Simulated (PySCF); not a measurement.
Electrostatic solvation of a mixed set.

Level: PBE0/pcSseg-1 in PySCF, non-relativistic, each on one gas-phase PBE0-D3(BJ)/def2-SVP geometry that isn't relaxed in the solvent. The solvent is an IEF-PCM continuum (Bondi radii, 1.10 Å for H, scaled by 1.2). The model holds no explicit solvent molecules, cavitation or dispersion.

Problem. Order them by E(solvent) − E(gas) in water (ε = 78.36), most negative first (kcal/mol).
A. `[CH2:1]=[P@@:2]1([CH2:3][CH2:4][CH3:5])[CH:6]=[C:7]1[CH3:8]` with C1–P2–C3–C4 115°, P2–C3–C4–C5 -64°
B. `[F:1][C:2]([F:3])([F:4])[C@@H:5]1[CH2:6][CH2:7][CH2:8][O+:9]1[AlH3-:10]` with C2–C5–C6–C7 -128°, C5–C6–C7–C8 29°, C6–C7–C8–O9 -38°, C7–C8–O9–Al10 -117°
C. `[CH2:1]=[CH:2][PH:3][CH:4]1[CH2:5][CH2:6][CH2:7][CH2:8]1` with C1–C2–P3–C4 113°, C2–P3–C4–C5 -172°, P3–C4–C5–C6 -164°, C4–C5–C6–C7 32°, C5–C6–C7–C8 -9°, C6–C7–C8–C4 -17°
D. `[CH3:1][CH:2]([CH3:3])[P:4]1[CH2:5][CH:6]=[CH:7][CH2:8]1` with C1–C2–P4–C5 -73°, C2–P4–C5–C6 -86°, P4–C5–C6–C7 -11°, C6–C7–C8–P4 11°, C2–P4–C8–C7 86°

Solution. B (-9.2), A (-5.2), D (-3.2), C (-2.9).

```csv
SMILES,charge,ΔE (kcal/mol),polarisation term (kcal/mol),HOMO shift (eV),dipole gas (D),dipole solvent (D),atoms
FC(F)(F)[C@@H]1CCC[O+]1[AlH3-],0,-9.2,-10.5,-0.48,5.55,6.74,20
C=[P@@]1(CCC)C=C1C,0,-5.2,-6.3,-0.31,2.58,3.80,21
CC(C)P1CC=CC1,0,-3.2,-3.7,-0.14,1.25,1.80,21
C=CPC1CCCC1,0,-2.9,-3.3,-0.10,1.37,1.83,21
```

The polarisation term is half the interaction of the solute with the induced surface charges.

Run times: 8 timed runs behind this (PBE0/pcSseg-1 NMR shielding; inputs of 20 to 21 atoms) took 26 to 71 s of wall time each (median 38 s), on one thread of various Arm Neoverse and Intel Xeon processors. The hosts were shared with other jobs.
